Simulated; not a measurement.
Reactions of C₂H₂ClNZn (`[Cl][Zn][N]1C=C1`).

Calculated with an electronic-structure code (gas phase, PBE0-D4/def2-TZVP geometries, no zero-point term in ΔE). CBS: MP2 limit from def2 TZ/QZ plus the TZ coupled-cluster correction, frozen cores. This one scheme is used for every species, atoms too. For atomizations the MP2-based limit and the directly extrapolated one differ by several kJ/mol either way, and by 10 to 25 for some Ge, Se and Sn compounds, so smaller differences from it don't rank the levels. Open shells (•) are unrestricted, without spin–orbit coupling. Spin–orbit coupling would lower the free atoms: a little for C, Cl. Bonds to Br, Zn are less sure, by a few kJ/mol each and by 10 to 20 or more in all where they break to atoms, as the def2 sets lack core-valence functions. Scalar relativity is left out up to krypton. One conformer a species, not always the lowest.

| reaction | MP2/CBS(def2) (eV) | CCSD(T)/def2-SVP (eV) | CCSD(T)/CBS(def2) (eV) |
| --- | --- | --- | --- |
| `[Cl][Zn][N]1C=C1` + `C=COC(C)C` → `CC(C)[O][Zn][Cl]` + `C=CN1C=C1` | -0.62 | -0.68 | -0.59 |
| `[Cl][Zn][N]1C=C1` + `O[SiH3]` → `[SiH3][O][Zn][Cl]` + `C1=CN1` | -0.73 | -0.94 | -0.76 |
| `[Cl][Zn][N]1C=C1` + HCl → `[Cl][Zn][Cl]` + `C1=CN1` | -1.47 | -1.47 | -1.50 |
| `[Cl][Zn][N]1C=C1` + CH₃SH → `C[S][Zn][Cl]` + `C1=CN1` | -1.03 | -0.98 | -1.03 |
| `[Cl][Zn][N]1C=C1` → 2 C• + Cl• + 2 H• + N• + Zn (atom) | 24.87 | 21.91 | 23.78 |
| `[Cl][Zn][N]1C=C1` + H–F → `[F][Zn][Cl]` + `C1=CN1` | -0.74 | -0.92 | -0.81 |
| `[Cl][Zn][N]1C=C1` + `CN([SiH3])[SiH3]` → `[SiH3][N]([SiH3])[Zn][Cl]` + `CN1C=C1` | -0.82 | -0.91 | -0.80 |
| `[Cl][Zn][N]1C=C1` + HBr → `[Cl][Zn][Br]` + `C1=CN1` | -1.66 | -1.70 | -1.69 |

Largest T1 diagnostic: 0.018, for `[Cl][Zn][N]1C=C1`.

Wall times of runs on species here (2 to 16 atoms): CCSD(T)/def2-SVP single point (10 runs), 0.1 to 7 s each on 2 to 4 threads, plus one NVIDIA H100 GPU for one of the runs; PBE0-D4/def2-TZVP vibrational analysis (18 runs), 1.2 s to 5.4 min each on 2 to 4 threads, plus one NVIDIA H100 GPU for 2 of the runs. They ran on various AMD EPYC, Arm Neoverse and Intel Xeon processors (where recorded). Some hosts and some GPUs were shared, and the program was a development build.
